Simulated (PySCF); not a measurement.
Input for PySCF:
```python
from pyscf import gto, scf, dft

mol = gto.M(
    atom='''
C     2.32711068   -0.83724338    0.33767335
C     1.16701602    0.09485225    0.44663579
C    -0.02181032   -0.14505774   -0.08553978
O    -1.06364189    0.73113514    0.03338870
C    -2.26021754    0.33310693   -0.58659709
H     2.66216295   -1.14364643    1.32848742
H     2.06060727   -1.72488618   -0.23085630
H     3.16500578   -0.34436745   -0.15513540
H     1.32397082    1.01204619    0.99395645
H    -0.22506951   -1.05348217   -0.64382991
H    -2.98119547    1.12781372   -0.40282137
H    -2.12941560    0.20716040   -1.66750207
H    -2.63952410   -0.60366751   -0.16244211
''',
    basis='def2-svpd',
    verbose=4,
    max_memory=1800,
)

mf = dft.RKS(mol)
mf.xc = 'pbe0'
mf = mf.density_fit(auxbasis='def2-universal-jkfit')
mf.kernel()
```

Q: What does this run give for the Mulliken (on the basis functions themselves) charges in atom order, HOMO-LUMO gap, HOMO energy?

A: 
```json
{
 "Mulliken (on the basis functions themselves) charges in atom order": "C1 0.53, C2 -0.87, C3 0.35, O4 -0.82, C5 0.65, H6 0.05, H7 0.06, H8 0.05, H9 -0.07, H10 0.15, H11 -0.22, H12 0.07, H13 0.07",
 "HOMO-LUMO gap": "7.02 eV",
 "HOMO energy": "-6.22 eV"
}
```

The diffuse functions of def2-SVPD make these Mulliken charges unreliable: the strongly positive methyl carbon C1, which is bonded only to carbon and hydrogen, and the negative hydrogens are artefacts of the basis, not chemistry. C5 is bonded to oxygen, so some positive charge is plausible there, but its size isn't reliable either. The LUMO lies above zero, so it is unbound and the gap, too, depends on the diffuse functions.

Q: Roughly what does it cost on one core?

A: around 11 core-seconds (rough).
